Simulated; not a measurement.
Reactions of `CN(C)[Si]N`.

Gas-phase electronic energies from the program, PBE0-D4/def2-TZVP geometries. CBS: MP2 limit from def2 TZ/QZ plus the TZ coupled-cluster correction, frozen cores. This one scheme is used for every species. DFT in def2-TZVPP. def2 core potentials past Kr. For Ge, W outer-core shells are correlated without core-valence functions, which leaves a few kJ/mol of doubt a bond. Scalar relativity is left out up to krypton. Each species was taken in one conformer, which may not be the lowest.

| reaction | PBE-D4 (kJ/mol) | HF/CBS(def2) (kJ/mol) | revPBE-D4 (kJ/mol) | CCSD(T)/CBS(def2) (kJ/mol) |
| --- | --- | --- | --- | --- |
| `CN(C)[Si]N` → `N[SiH]` + `C=NC` | 213 | 177 | 209 | 212 |
| `CN(C)[Si]N` + `C[CH2][Ge][F]` → `CC[Si]N` + `C[N](C)[Ge][F]` | -13 | 4 | -12 | -8 |
| `CN(C)[Si]N` + `[NH]=[W](=[NH])([Cl])[Cl]` → `CN(C)[Si]Cl` + `[NH]=[W](=[NH])([NH2])[Cl]` | -4 | 6 | -3 | 0 |
| `CN(C)[Si]N` + H–F → `CN(C)[Si]F` + NH₃ | -85 | -102 | -80 | -86 |

Largest T1 diagnostic: 0.020, for `[NH]=[W](=[NH])([NH2])[Cl]`.

Wall times of runs on species here: PBE0-D4/def2-TZVP vibrational analysis (12 runs), 1.2 s to 4.2 min each. They ran on 2 to 4 threads of various AMD EPYC, Arm Neoverse and Intel Xeon processors (where recorded). Some shared hosts; development build.
